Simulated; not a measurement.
# What each rung costs, and what it gives

Saddle point of CH4Cl4Si, singlet (SiCl₄ ([Cl][Si]([Cl])([Cl])[Cl]) + CH₄ → CH₃Cl₃Si ([CH3][Si]([Cl])([Cl])[Cl]) + HCl; bonds formed: Si1–C7, Cl2–H6; bonds broken: Si1–Cl2, H6–C7), PBE0-D4/def2-TZVP structure:

```xyz
10
angstrom
Si -0.6002 0.4099 -0.6365
Cl -1.9409 -0.7895 1.0214
Cl 0.8890 1.2931 -1.8218
Cl -1.5119 2.1171 -0.0182
Cl -1.3789 -0.8281 -2.0472
H -0.2680 -0.5892 0.8385
C 0.9457 -0.3542 0.5772
H 1.0004 -0.9764 1.4853
H 1.4671 -0.8883 -0.2133
H 1.3978 0.6057 0.8146
```

Barriers are electronic and count from the start structure reached by relaxing down the imaginary mode.

Computed with an electronic-structure code (basis: as named in each row); correlated methods freeze the cores. B3LYP uses VWN-RPA correlation. Extrapolation: Hartree–Fock as exp(−7.88 √X), correlation as X^−2.97.

Times are rough, for one single point on 8 threads of a shared host (AMD EPYC).

The estimate by CCSD(T) at an estimated basis limit (MP2 extrapolated from triple and quadruple zeta, plus CCSD(T) − MP2 in triple zeta) is 72.25 kcal/mol.

| method | basis | time (s) | barrier (kcal/mol) | method less estimate |
| --- | --- | --- | --- | --- |
| HF | STO-3G | 2 | 120.89 | 48.64 |
| PBE-D4 | STO-3G | 3 | 75.71 | 3.46 |
| SPW92 | def2-TZVPP | 3 | 51.95 | -20.30 |
| PBE-D4 | def2-TZVPP | 4 | 62.45 | -9.81 |
| BLYP-D4 | def2-TZVPP | 4 | 69.20 | -3.05 |
| SPW92 | def2-SVP | 6 | 51.21 | -21.04 |
| PBE-D4 | def2-SVP | 6 | 61.27 | -10.98 |
| B3LYP-D4 | 6-31G | 6 | 65.77 | -6.49 |
| BHLYP-D4 | def2-TZVPP | 8 | 78.45 | 6.19 |
| r2SCAN-D4 | def2-TZVPP | 8 | 66.99 | -5.27 |
| B3LYP-D4 | def2-TZVPP | 8 | 72.60 | 0.34 |
| PBE0-D4 | def2-SVP | 8 | 66.21 | -6.05 |
| CAM-B3LYP-D4 | def2-TZVPP | 9 | 74.26 | 2.00 |
| PBE0-D4 | def2-TZVPP | 10 | 67.08 | -5.17 |
| r2SCAN0-D4 | def2-TZVPP | 11 | 69.84 | -2.41 |
| PBE-QIDH | def2-TZVPP | 12 | 71.00 | -1.26 |
| B97M-V | def2-TZVPP | 14 | 72.36 | 0.11 |
| B2PLYP | def2-TZVPP | 14 | 74.93 | 2.68 |
| wB97X-V | def2-TZVPP | 16 | 72.87 | 0.62 |
| wB97M-V | def2-TZVPP | 17 | 70.98 | -1.27 |
| wB97M-V | def2-SVP | 19 | 69.73 | -2.52 |
| CCSD(T) | def2-SVP | 29 | 79.51 | 7.26 |
| RPA on PBE | def2-TZVPP | 29 | 74.34 | 2.08 |
| MP2 | def2-QZVPP | 98 | 70.52 | -1.73 |
| CCSD(T) | def2-TZVPP | 640 | 74.10 | 1.85 |

All methods are single points on the PBE0-D4 structures.

No T1 diagnostic of these runs exceeds 0.010.

Labels in which every atom is bracketed show which atoms are joined, not bond orders.
